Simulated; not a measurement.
Molecule: CHO, charge 0, multiplicity 2. 
Coordinates optimised at B3LYP-D3(BJ)/def2-TZVP:
```xyz
3

C     -0.0532    -0.0464    -0.5816
O     -0.0624     0.0024     0.5892
H      0.8184     0.2590    -1.2239
```
Charge 0, spin multiplicity 2.

Basis-set convergence of Hartree-Fock and CCSD(T) correlation energies (hartree) with the program. Conventions: valence correlation only, UHF/UKS for unpaired electrons, spin-orbit terms neglected. Non-relativistic.

```tsv
basis	functions	E(HF)	E(corr, CCSD(T))
cc-pVDZ	33	-113.25918	-0.31646
cc-pVTZ	74	-113.29288	-0.39104
cc-pVQZ	140	?	?
```

**Question.** What belongs in the gaps?

**Answer.** 
- cc-pVQZ, E(HF): -113.30180
- cc-pVQZ, E(corr, CCSD(T)): -0.41597
